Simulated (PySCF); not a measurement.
Relativistic effects on the NMR shieldings of In(OMe2)H3, C₂H₉InO

Bonds: In1-O2 2.381 Å, O2-C3 1.408 Å, O2-C4 1.409 Å. In1 carries H11, H12, H13; C3 carries H5, H6, H7; C4 carries H8, H9, H10.

Calculated values (PySCF 2.14 with density-fitted X2C routines): GIAO shieldings, PBE0/pcSseg-1 (x2c-TZVPall-2c with s functions decontracted on In), gas phase, finite nuclei, PBE0-D3(BJ)/def2-SVP geometry.

Equivalent atoms are averaged.

Isotropic shieldings, SFX2C-1e:
```json
{"atoms": "In1", "σ (ppm)": "2796"}
{"atoms": "O2", "σ (ppm)": "337.8"}
{"atoms": "C3/C4", "σ (ppm)": "122.1"}
{"atoms": "H5/H6/H7/H8/H9/H10", "σ (ppm)": "27.92"}
{"atoms": "H11/H12/H13", "σ (ppm)": "25.91"}
```

Problem. Give the shieldings of the two-component calculation and the changes.

Solution. 
```tsv
atoms	place against the nearest atom past Zn	spin change	σ, full (ppm)
In1	itself	+801	3598
O2	bonded	+6.9	344.7
C3/C4	2 bonds away	+0.5	122.5
H5/H6/H7/H8/H9/H10	3 bonds away	-0.02	27.90
H11/H12/H13	bonded	-2.80	23.11
```

Spin change: spin–orbit X2C less spin-free X2C; at a heavy nucleus it also holds the spin-dependent field terms, which shield all compounds of the element alike (a few ppm at F already). Among H and C the largest spin change is at H11/H12/H13 (bonded): deshielded by 2.80 ppm, so its chemical shift rises against a spin-free estimate.

Problem. How much does spin–orbit coupling lower the total energy, and what happens to the HOMO–LUMO gap?

Solution. With screened-nuclear spin–orbit coupling the energy falls by 19.7 eV, nearly all of it in the cores of the heavy atoms; the gap goes from 7.09 to 7.07 eV.

Run times: of two timed runs behind this (inputs of 13 atoms), the shorter took 30 s of wall time and the longer 75 s, on one thread of AMD EPYC 7R13. The hosts were shared, so the times are rough.
